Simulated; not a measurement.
Reactions of BrClGeH2O, SMILES `[OH][GeH]([Cl])[Br]`.

Computed with an electronic-structure code on PBE0-D4/def2-TZVP structures; ΔE is electronic, products minus reactants. CBS: MP2 limit from def2 TZ/QZ plus the TZ coupled-cluster correction, frozen cores. This one scheme is used for every species. Double bonds are as drawn, so ΔE can hold a change between cis and trans. DFT in def2-TZVPP. Elements past krypton have def2 core potentials. For Br, Ge, Mo, Ti outer-core shells are correlated without core-valence functions, which leaves a few kJ/mol of doubt a bond. Scalar relativity is left out up to krypton. Each species was taken in one conformer, which may not be the lowest.

| reaction | CCSD(T)/CBS(def2) (kJ/mol) |
| --- | --- |
| `[OH][GeH]([Cl])[Br]` + H–F → `[F][GeH]([Cl])[Br]` + H₂O | ? |
| `[OH][GeH]([Cl])[Br]` + `BCC(C)F` → `[CH3][GeH]([OH])[Cl]` + `BCC(F)Br` | ? |
| `[OH][GeH]([Cl])[Br]` + `[F][Ti]([Cl])([Cl])[Cl]` → `[Cl][GeH]([Cl])[Br]` + `[OH][Ti]([F])([Cl])[Cl]` | -10 |
| `[OH][GeH]([Cl])[Br]` + `C[O][AlH][F]` → `[Cl][GeH2][Br]` + `C[O][Al]([OH])[F]` | -89 |
| `[OH][GeH]([Cl])[Br]` + H₂ → `[Cl][GeH2][Br]` + H₂O | 18 |
| `[OH][GeH]([Cl])[Br]` + `F[SiH2][CH2][GeH3]` → `[OH][GeH]([Cl])[GeH3]` + `F[SiH2]CBr` | 115 |
| `[OH][GeH]([Cl])[Br]` + `F/C=C/F` → `[OH][GeH2][Br]` + `F/C=C(\F)Cl` | ? |
| `[OH][GeH]([Cl])[Br]` → HCl + `[OH][Ge][Br]` | 106 |
| `[OH][GeH]([Cl])[Br]` → `ClBr` + `[OH][GeH]` | 400 |
| `[OH][GeH]([Cl])[Br]` + `[NH]=[Mo](=[NH])([F])[F]` → `[F][GeH]([Cl])[Br]` + `[NH]=[Mo](=[NH])([OH])[F]` | 7 |

**Question.** Fill in the missing values. (Estimate.)

**Answer.** The calculation gave: `[OH][GeH]([Cl])[Br]` + H–F → `[F][GeH]([Cl])[Br]` + H₂O: -18.2 kJ/mol; `[OH][GeH]([Cl])[Br]` + `BCC(C)F` → `[CH3][GeH]([OH])[Cl]` + `BCC(F)Br`: +102.5 kJ/mol; `[OH][GeH]([Cl])[Br]` + `F/C=C/F` → `[OH][GeH2][Br]` + `F/C=C(\F)Cl`: +145.4 kJ/mol.

Largest T1 diagnostic: 0.024, for `[F][Ti]([Cl])([Cl])[Cl]`.

Wall-clock times of runs on species here (2 to 13 atoms): PBE0-D4/def2-TZVPP single point (26 runs), 0.05 to 4.5 s each on 2 to 4 threads; PBE0-D4/def2-TZVP relaxation (26 runs), 0.15 to 63 s each on 2 to 4 threads; CCSD(T)/def2-TZVPP single point (26 runs), 0.1 s to 4.5 min each on 2 to 4 threads, plus one NVIDIA H100 GPU for one of the runs; PBE0-D4/def2-TZVP vibrational analysis (25 runs), 0.15 s to 4 min each on 2 to 4 threads. They ran on various AMD EPYC, Arm Neoverse and Intel Xeon processors (where recorded). Some hosts and some GPUs were shared, and the program was a development build.
